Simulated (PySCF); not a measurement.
Ga(TeMe2)Cl3: computed shieldings and shifts

Ga(TeMe2)Cl3, C2H6Cl3GaTe, point group C1.

Bonds: Ga1-Te2 2.706 Å, Ga1-Cl11 2.156 Å, Ga1-Cl12 2.167 Å, Ga1-Cl13 2.182 Å, Te2-C3 2.143 Å, Te2-C4 2.143 Å. C3 carries H5, H6, H7; C4 carries H8, H9, H10.

GIAO calculations in PySCF 2.14.0 with density-fitted response routines on the PBE0-D3(BJ)/def2-SVP structure: isolated species, scalar relativity only through the core potential, equivalent atoms averaged; basis pcSseg-1 (pcSseg-2 on Ga, def2-TZVP on Te).

Problem. Give the isotropic shieldings (ppm) with B3LYP, PBE, PBE0.

Solution. 
| atoms | environment | B3LYP | PBE | PBE0 |
| --- | --- | --- | --- | --- |
| Ga1 | Ga bonded to 3 Cl, Te | 1423 | 1382 | 1455 |
| Cl11/Cl12/Cl13 | chlorine bonded to Ga | 884 | 854 | 907 |
| C3/C4 | carbon bonded to Te, 3 H | 168.0 | 167.9 | 174.3 |
| H5/H6/H7/H8/H9/H10 | hydrogen on a carbon bonded to Te | 29.42 | 29.23 | 29.31 |
| HOMO–LUMO gap (eV) | – | 5.84 | 4.34 | 6.28 |

Problem. And the chemical shifts, against references computed in the same way?

Solution. 
```json
{"atoms": "Ga1", "nucleus, reference": "$^{71}$Ga, [Ga(H2O)6]3+", "B3LYP": "376", "PBE": "365", "PBE0": "362"}
{"atoms": "Cl11/Cl12/Cl13", "nucleus, reference": "$^{35}$Cl, HCl", "B3LYP": "46", "PBE": "80", "PBE0": "36"}
{"atoms": "C3/C4", "nucleus, reference": "$^{13}$C, TMS", "B3LYP": "11.3", "PBE": "12.2", "PBE0": "10.2"}
{"atoms": "H5/H6/H7/H8/H9/H10", "nucleus, reference": "$^{1}$H, TMS", "B3LYP": "1.96", "PBE": "1.97", "PBE0": "1.96"}
```

Problem. Which part of the shielding of Ga1 depends on the functional?

Solution. Diamagnetic: B3LYP 2644, PBE 2645, PBE0 2644 ppm; paramagnetic: B3LYP -1220, PBE -1263, PBE0 -1189 ppm. The diamagnetic part, set mainly by inner electrons, hardly moves; the paramagnetic part goes with low-lying magnetically allowed excitations and carries the spread.

Te is described by an effective core potential, so it has no shielding of its own here; spin–orbit effects on the atoms bonded to it, which can be large, are absent, and the values of these neighbours are rough. Relativistic effects, spin–orbit coupling among them, are left out; they matter for Ga and for the light atoms bonded to it. The averaged Cl atoms aren't alike in the static structure (σ from 871 to 908 ppm); the average presumes fast exchange among these sites.

Timing: 3 timed runs behind this (inputs of 13 atoms) took 69 s to 1.7 min of wall time each, on one thread of Intel Xeon Platinum 8259CL. The hosts were shared with other jobs, which can slow a run.
